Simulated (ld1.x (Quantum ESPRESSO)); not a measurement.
**Building the RRKJ potential for vanadium (V) (PBE, scalar-relativistic).**

vanadium, norm-conserving RRKJ (Kleinman–Bylander form), made with ld1.x (Quantum ESPRESSO) 7.5 (PBE, scalar-relativistic). Core [Ne] 3s2, reference 3p6 3d3 4s1 4p0 (charge +1). Waves: 3p (bound): rc 1.35 bohr; 3d (bound): rc 2.25 bohr; 4f channel at 0.05 Ry: rc 2.25 bohr; 4s (bound): rc 2.15 bohr. Local part: the s channel. Core correction: Bessel-smoothed model core inside 0.70 bohr. rho0 = 0.02.

Does the generator finish with these settings?

Yes, a potential is produced.

Estimate the cutoffs (Ry, on a coarse ladder) from which the occupation-weighted sum of valence levels, in a spherical-Bessel basis at the reference potential, stays within 10 and 1 mRy of its value at 400 Ry.

45 Ry and 80 Ry.

What does a ghost test show?

No extra level below or beside the all-electron valence levels (p, d, f, s tested).

Which valence shell sets the plane-wave cutoff?

3p: its level needs 45 Ry to come within 1 mRy, against 35 Ry for 3d.

Tests: 3p6 3d3 4s2 4p0; 3p6 3d3 4s0 4p0; 3p6 3d2 4s0 4p0; 3p5 3d3 4s2 4p0; 3p6 3d1 4s0 4p0; 3p6 3d3 4s1.5 4p0; 3p6 3d3.5 4s1.5 4p0. Which has the largest error in its energy relative to the reference configuration, and how large is it?

3p6 3d1 4s0 4p0, with +1258 meV (all-electron minus pseudo) on +89.07 eV.

Timing: the run behind this took 1.4 s of wall time on one thread (processor not recorded).
